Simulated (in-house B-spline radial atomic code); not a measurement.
Ionisation energies along the 61-electron series, configuration [Kr] 4d10 4f14 5s1, as differences of self-consistent energies. Dirac energy differences include first-order Breit, QED and recoil terms. NIST's values go from ground level to ground level; the uncertainty of those that are theory runs from under 0.1 % in few-electron ions to several per cent in heavy many-electron ones. Computed with a radial B-spline atomic code at the basis-set limit: Dirac-Hartree-Fock, average of the configuration, finite nuclei.

| ion | configuration after | ionisation energy (eV) | IE/(q+1)² (eV) | -ε less Coulomb ΔSCF (eV) | Breit and QED recoil part (eV) | tabulated value (eV) | tabulated kind | computed minus tabulated (eV) |
| --- | --- | --- | --- | --- | --- | --- | --- | --- |
| Po23+ | [Kr] 4d10 4f14 | 682.1 | 1.1842 | 0.42638 | -1.107 | 700 | tabulated theory | -17.9 |
| At24+ | [Kr] 4d10 4f14 | ? | ? | ? | ? | ? | tabulated theory | ? |
| Rn25+ | [Kr] 4d10 4f14 | 775.0 | 1.1465 | 0.42823 | -1.2837 | 800 | tabulated theory | -25.0 |
| Fr26+ | [Kr] 4d10 4f14 | 823.6 | 1.1298 | 0.43004 | -1.3794 | 850 | tabulated theory | -26.4 |
| Ra27+ | [Kr] 4d10 4f14 | 873.7 | 1.1145 | 0.43233 | -1.4801 | 900 | tabulated theory | -26.3 |
| Ac28+ | [Kr] 4d10 4f14 | 925.3 | 1.1003 | 0.43511 | -1.5862 | 950 | tabulated theory | -24.7 |
| Th29+ | [Kr] 4d10 4f14 | ? | ? | ? | ? | ? | tabulated theory | ? |
| Pa30+ | [Kr] 4d10 4f14 | 1033.0 | 1.0749 | 0.44184 | -1.8143 | 1060 | tabulated theory | -27.0 |
| U31+ | [Kr] 4d10 4f14 | 1089.1 | 1.0636 | 0.44572 | -1.9361 | 1110 | tabulated theory | -20.9 |

Q: Fill in the row of At24+.

A: ionisation energy (eV): 727.9; IE/(q+1)² (eV): 1.1646; -ε less Coulomb ΔSCF (eV): 0.42702; Breit and QED recoil part (eV): -1.1932; tabulated value (eV): 750; computed minus tabulated (eV): -22.1.

Q: Fill in the row of Th29+.

A: ionisation energy (eV): 978.4; IE/(q+1)² (eV): 1.0871; -ε less Coulomb ΔSCF (eV): 0.43825; Breit and QED recoil part (eV): -1.697; tabulated value (eV): 1010; computed minus tabulated (eV): -31.6.

Run times: 18 timed runs behind this took 0.74 to 1.5 s of wall time each (median 1 s), on one thread (processor not recorded).
